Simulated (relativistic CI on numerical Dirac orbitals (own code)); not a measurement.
**Electric-dipole lines of Db68+**

Calculated at this level of theory: Dirac-Coulomb-Breit CI, orbitals from a KLI potential per configuration, QED by a radiative potential, unscaled Slater integrals (own radial code, finite nucleus).

CI space (outside the closed core [Ar] 3d10): 4s2 4p6 4d, 4s2 4p6 4f, 4s2 4p5 4d2, 4s2 4p5 4d 4f, 4s 4p6 4d2, 4s 4p6 4d 4f, 4s2 4p6 5s, 4s2 4p6 5p, 4p6 4d3, 4p5 4d4, 4p5 4d3 4f, 4s 4p6 4f2, 4s 4p5 4f3, 4p6 4f3. Double excitations out of closed p, d and f shells are left out; levels of such configurations are missing from the list, as are those of other unlisted configurations, and high levels can miss mixing partners.

| λ vac (nm) | Lower | Upper | A (s⁻¹) | log gf | S velocity/length |
| --- | --- | --- | --- | --- | --- |
| 1.3102 | 4s2 4p6 4d 2D_3/2 [1] | 4s2 4p5 4d2 2D°_3/2 [110] | 3.89e+13 | 0.60 | 0.87 |
| 1.3169 | 4s2 4p6 4d 2D_5/2 [2] | 4s2 4p5 4d2 2P°_3/2 [118] | 2.49e+13 | 0.41 | 0.91 |
| 1.3197 | 4s2 4p6 4f 2F°_7/2 [24] | 4s2 4p5 4d 4f 2G_9/2 [155] | 1.99e+13 | 0.72 | 0.89 |
| 1.3207 | 4s2 4p6 4d 2D_5/2 [2] | 4s2 4p5 4d2 2F°_7/2 [117] | 2.49e+13 | 0.72 | 0.89 |
| 1.3207 | 4s2 4p6 4d 2D_3/2 [1] | 4s2 4p5 4d2 2P°_1/2 [109] | 1.85e+13 | -0.01 | 0.93 |
| 1.3230 | 4s2 4p6 4f 2F°_7/2 [24] | 4s2 4p5 4d 4f 2F_7/2 [154] | 2.15e+13 | 0.65 | 0.86 |
| 1.3252 | 4s2 4p6 4d 2D_5/2 [2] | 4s2 4p5 4d2 2D°_5/2 [116] | 2.57e+13 | 0.61 | 0.86 |
| 1.3657 | 4s2 4p6 4d 2D_3/2 [1] | 4s2 4p5 4d2 4G°_5/2 [105] | 6.52e+12 | 0.04 | 0.88 |
| 1.4505 | 4s2 4p5 4d2 4F°_5/2 [5] | 4s 4p6 4d2 4F_5/2 [120] | 7.49e+12 | 0.15 | 0.91 |
| 1.4512 | 4s2 4p5 4d 4f 2I_11/2 [35] | 4s 4p6 4d 4f 4H°_9/2 [182] | 1.53e+13 | 0.68 | 0.94 |
| 1.4518 | 4s2 4p5 4d2 2H°_11/2 [13] | 4s 4p6 4d2 2G_9/2 [130] | 1.47e+13 | 0.67 | 1.01 |
| 1.4528 | 4s2 4p5 4d2 4D°_3/2 [3] | 4s 4p6 4d2 4F_3/2 [119] | 1.06e+13 | 0.13 | 0.91 |
| 1.4528 | 4s2 4p5 4d2 2G°_7/2 [6] | 4s 4p6 4d2 4F_5/2 [120] | 1.69e+13 | 0.51 | 0.98 |
| 1.4581 | 4s2 4p5 4d2 4F°_7/2 [10] | 4s 4p6 4d2 4F_5/2 [128] | 1.13e+13 | 0.33 | 0.97 |
| 1.4589 | 4s2 4p5 4d2 4G°_9/2 [9] | 4s 4p6 4d2 4F_7/2 [127] | 1.47e+13 | 0.57 | 1.00 |
| 1.4598 | 4s2 4p5 4d2 4G°_11/2 [25] | 4s 4p6 4d2 4F_9/2 [138] | 1.44e+13 | 0.66 | 1.01 |
| 2.6431 | 4s2 4p6 4d 2D_3/2 [1] | 4s2 4p6 4f 2F°_5/2 [23] | 6.27e+12 | 0.60 | 0.87 |
| 2.7143 | 4s2 4p5 4d2 4F°_5/2 [5] | 4s2 4p5 4d 4f 4G_7/2 [45] | 2.20e+12 | 0.29 | 0.93 |
| 2.7184 | 4s2 4p5 4d2 4D°_3/2 [3] | 4s2 4p5 4d 4f 4F_5/2 [43] | 1.81e+12 | 0.08 | 0.89 |
| 2.7348 | 4s2 4p5 4d2 2G°_7/2 [6] | 4s2 4p5 4d 4f 2H_9/2 [44] | 2.78e+12 | 0.49 | 0.99 |
| 2.7595 | 4s2 4p5 4d2 2G°_9/2 [19] | 4s2 4p5 4d 4f 2H_11/2 [81] | 2.16e+12 | 0.47 | 0.90 |
| 2.7694 | 4s2 4p5 4d2 2H°_11/2 [13] | 4s2 4p5 4d 4f 2I_13/2 [73] | 2.31e+12 | 0.57 | 0.95 |
| 2.7724 | 4s2 4p5 4d2 4G°_9/2 [9] | 4s2 4p5 4d 4f 4H_11/2 [68] | 1.49e+12 | 0.31 | 0.98 |
| 2.8134 | 4s2 4p6 4d 2D_3/2 [1] | 4s2 4p5 4d2 2P°_1/2 [22] | 4.55e+12 | 0.03 | 0.82 |
| 2.8153 | 4s2 4p6 4d 2D_5/2 [2] | 4s2 4p5 4d2 2D°_5/2 [33] | 5.36e+12 | 0.58 | 0.74 |
| 2.8370 | 4s2 4p6 4d 2D_5/2 [2] | 4s2 4p5 4d2 2P°_3/2 [32] | 3.97e+12 | 0.28 | 0.83 |
| 2.8690 | 4s2 4p6 4d 2D_3/2 [1] | 4s2 4p5 4d2 2D°_3/2 [21] | 3.86e+12 | 0.28 | 0.74 |
| 2.9263 | 4s2 4p6 4d 2D_5/2 [2] | 4s2 4p5 4d2 2F°_7/2 [31] | 2.66e+12 | 0.44 | 0.80 |
| 2.9798 | 4s2 4p6 4f 2F°_5/2 [23] | 4s2 4p5 4d 4f 2G_7/2 [93] | 3.79e+12 | 0.61 | 0.88 |
| 3.2844 | 4s2 4p5 4d2 4G°_11/2 [25] | 4s2 4p5 4d 4f 4H_13/2 [94] | 1.81e+12 | 0.61 | 0.98 |

Terms are leading LS components. Brackets give the number of a level in order of energy, since labels repeat. The list gives strong lines, with weight on those to low levels, among the lowest 200 of 2140 levels, so that lines to higher ones, which can be the strongest, are missing. Levels whose partners in the same complex of configurations lie outside the list can be far off, and so can their lines. Rates are taken at the computed energies, electric ones in the length gauge. A velocity-to-length ratio far from 1 marks an uncertain rate.

At this charge energies of transitions that change n are usually good to better than 1 %, and those within a shell (Δn = 0) to a few per cent.

LS names give the leading component of a level, which can be under half, so a name can repeat, a term be missing and a line seem to break the LS rules.

Time and hardware: the calculation behind this took 1.4 s on one thread of Arm Neoverse V2. The host was shared with other jobs.
